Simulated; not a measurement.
A series at Si: from `CO[Si](Cl)(Cl)Cl`, ligands are replaced one by one, each step taking up H₂ and setting free HCl; n counts the steps. PBE0-D4/def2-TZVP geometries. Each molecule was computed in one conformer, which needn't be the lowest.

CBS adds triple-zeta CCSD(T) − MP2 to the MP2 limit, frozen cores; atoms without spin–orbit coupling. 

```
n            molecule  atomization energy, CCSD(T)/CBS (kJ/mol)
0  `CO[Si](Cl)(Cl)Cl`                                    3344.1
1     `CO[SiH](Cl)Cl`                                    3281.2
2        `CO[SiH2]Cl`                                    3202.4
3          `CO[SiH3]`                                         ?
```

Question: By hand: fit a straight line y = ȳ + b (n − n̄) to the 3 given rows and predict n = 3.

Answer: n̄ = 1.000, ȳ = 3275.90; Σ(n − n̄)(y − ȳ) = -141.70, Σ(n − n̄)² = 2.000, so b = -70.85 kJ/mol a step. Prediction: 3275.90 + (-70.85) × (2.000) = 3134.2 kJ/mol.

Question: By hand: compare with the computed value, 3118.4 kJ/mol, and give the steps along the whole series.

Answer: The line misses by -15.8 kJ/mol (computed minus predicted). Steps: -62.9, -78.8, -84.0 kJ/mol.

The steps grow at each stage, from -62.9 to -84.0 kJ/mol, so the series is curved and an end member is harder to predict than an inner one. The miss is 7.0 % of the series' range. The energies themselves are unsure by some kJ/mol a bond, though much of that is common to the series.

Wall times of runs on species here (9 atoms): PBE0-D4/def2-TZVP relaxation (4 runs), 15 to 55 s each; PBE0-D4/def2-TZVP vibrational analysis (4 runs), 80 s to 3.6 min each. They ran on 2 to 4 threads of Arm Neoverse V1 (where recorded). Some hosts were shared, and the program was a development build.
